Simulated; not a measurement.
CH4ClGaSi: where a starting geometry ends

The starting geometry of this gas-phase singlet was optimised with GFN2-xTB.

```yaml
atoms:
  - { symbol: C, position_ang: [0.2455, -0.3586, -1.0808] }
  - { symbol: Cl, position_ang: [0.5979, 0.7468, 1.9861] }
  - { symbol: Ga, position_ang: [-0.6591, -1.2240, 2.0440] }
  - { symbol: Si, position_ang: [1.3458, -1.0919, 0.3282] }
  - { symbol: H, position_ang: [-0.8097, -0.5798, -0.8933] }
  - { symbol: H, position_ang: [0.3480, 0.7207, -1.1559] }
  - { symbol: H, position_ang: [2.6057, -0.3570, 0.0015] }
  - { symbol: H, position_ang: [0.5027, -0.7895, -2.0447] }
```

Predict what becomes of its bonds when it is optimised with BLYP-D3(BJ)/def2-SVP.

A new bond forms, giving a structure given below by its coordinates. Distances that change by over a tenth: Cl2–Ga3 (2.34 → 2.81 Å). Contacts that close: Cl2–Si4 (2.59 → 2.26 Å).

The energy falls by 0.48 eV over 12 steps:

```tsv
step	E − E(last) (eV)
1	0.484
2	0.291
3	0.173
5	0.029
6	0.008
7	0.002
8	0.000
10	0.000
11	0.000
12	0.000
```

Final geometry (Å):

```xyz
8

C     0.2198   -0.2456   -1.2206
Cl    0.4688    0.8675    1.8488
Ga   -0.2200   -1.7606    2.5470
Si    1.0193   -0.7948    0.4268
H    -0.8859   -0.2409   -1.1467
H     0.5588    0.7668   -1.5198
H     2.5092   -0.5667    0.2715
H     0.5069   -0.9591   -2.0221
```

Frequencies at the end are all real (lowest 80 cm⁻¹). Run with an electronic-structure code, 18 s on 2 threads of Arm Neoverse V2 (shared host).
